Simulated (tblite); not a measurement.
Compound: 2,3-difluoropyridine, C5H3F2N.
InChI=1S/C5H3F2N/c6-4-2-1-3-8-5(4)7/h1-3H

Level: GFN2-xTB in tblite, geometry and Hessian alike; calculated harmonic values, unscaled, isolated species. Errors from tens to a few hundred cm⁻¹ against measured bands are possible.

Harmonic wavenumbers (cm⁻¹): 153.8, 257.0, 285.4, 432.9, 433.2, 517.8, 525.2, 558.9, 688.3, 780.6, 811.8, 843.6, 907.9, 918.4, 1089.9, 1120.2, 1170.3, 1224.1, 1269.1, 1292.2, 1423.3, 1446.6, 1572.5, 1575.5, 3086.6, 3104.4, 3116.1.

A = 3267, B = 2347, C = 1366 MHz; mass 115.023 u (most abundant isotopes); point group Cs, symmetry number 1.

Task: What is the zero-point energy?

Result: Half the sum of the wavenumbers: 15303 cm⁻¹ = 183.06 kJ/mol.

Task: Give the ideal-gas entropy at 200 K and 1 bar in the rigid-rotor, harmonic-oscillator model (classical rotation).

Result: Translation 159.74, rotation 111.42, vibration 22.79: S = 293.9 J/(mol K).

Task: And Cp and H(200 K) − H(0)?

Result: Cp = 74.90 J/(mol K), of which vibrations give 41.64 (their classical limit is 27 R = 224.5); H(200 K) − H(0) = 9.74 kJ/mol without the zero-point energy, 3.08 from vibrations.

Task: How do the functions run with temperature in this model?

Result: 
| T (K) | S (J/(mol K)) | Cp (J/(mol K)) | H − H(0) (kJ/mol) | G − H(0) (kJ/mol) | ln q(vib) |
| --- | --- | --- | --- | --- | --- |
| 150 | 274.7 | 60.0 | 6.37 | -34.83 | 0.47 |
| 250 | 312.3 | 90.0 | 13.86 | -64.21 | 1.39 |
| 298.15 | 329.4 | 104.3 | 18.54 | -79.66 | 1.93 |
| 400 | 363.9 | 131.5 | 30.59 | -114.99 | 3.19 |
| 600 | 425.2 | 170.4 | 61.09 | -194.06 | 5.89 |
| 900 | 501.2 | 203.0 | 117.65 | -333.47 | 9.93 |

q(vib) and H(0) count from the zero-point level.

Task: Which modes carry the vibrational entropy at 200 K?

Result: 153.8 cm⁻¹: 7.89; 257.0 cm⁻¹: 4.30; 285.4 cm⁻¹: 3.66; 432.9 cm⁻¹: 1.58; 433.2 cm⁻¹: 1.58; 517.8 cm⁻¹: 0.97 J/(mol K); the other 21 give 2.83 together.

Task: What must be added to the electronic energy to get the Gibbs energy at 200 K and 1 bar?

Result: ZPE + [H(200 K) − H(0)] − T·S = 183.06 + 9.74 − 58.79 = 134.01 kJ/mol.

Hindered rotation and anharmonicity are outside this model.
